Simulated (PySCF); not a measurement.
Geometry:
| atom | x (Å) | y (Å) | z (Å) |
| --- | --- | --- | --- |
| O1 | 1.310 | -0.533 | -0.802 |
| C2 | 0.327 | -0.290 | 0.141 |
| C3 | 0.195 | 1.211 | 0.414 |
| F4 | -0.572 | 1.452 | 1.471 |
| F5 | 1.422 | 1.689 | 0.680 |
| F6 | -0.285 | 1.884 | -0.621 |
| C7 | -0.960 | -0.929 | -0.379 |
| F8 | -1.973 | -0.664 | 0.446 |
| F9 | -1.279 | -0.493 | -1.588 |
| F10 | -0.809 | -2.249 | -0.439 |
| H11 | 2.141 | -0.166 | -0.480 |
| H12 | 0.527 | -0.762 | 1.123 |

All values are calculated (PySCF 2.14.0 with density-fitted response routines): J: B3LYP/pcJ-1 (spin–dipole term only in couplings to heteroatoms), geometry: PBE0-D3(BJ)/def2-SVP, NMR shieldings at KT2/pcSseg-1/GIAO. No solvent model, no relativistic terms, a single conformation, rapidly exchanging positions averaged.

Q: List the cross peaks expected in HSQC, COSY and HMBC spectra.

A: 

HSQC (one-bond C–H):
| δH | δC | ¹J(C,H) (Hz) |
| --- | --- | --- |
| 3.99 (H12) | 73.7 (C2) | 151 |

HMBC (two and three bonds, |J| ≥ 2.5 Hz):
| δH | δC [abs. J in Hz] |
| --- | --- |
| 3.99 (H12) | 127.2 (C3/C7) [4.3] |

No COSY cross peaks are expected.

δ = σ(ref) − σ, references computed at the same level: TMS for ¹H (31.18 ppm) and ¹³C (183.22 ppm).

OH and NH positions are those of a molecule without intermolecular hydrogen bonds; in solution they move with solvent, concentration and temperature, and exchange usually removes their couplings. Common functionals overestimate the size of one-bond C–F couplings by tens of Hz; these are unscaled. Shifts are as computed. Against solution values, carbons near 30 ppm lie about +2 ppm off and those near 130 ppm about -5 ppm. Of 1211 compounds with measured shifts, 218 miss one by over three times the rms of a fit or turn the order of signals round; such compounds aren't used in these exercises.

Wall time of the runs with 12 atoms in the input: KT2/pcSseg-1 NMR shielding, 31 s; B3LYP/pcJ-1 indirect spin-spin coupling, 1.7 min. They ran on one thread (processor not recorded). This isn't a like-for-like benchmark.
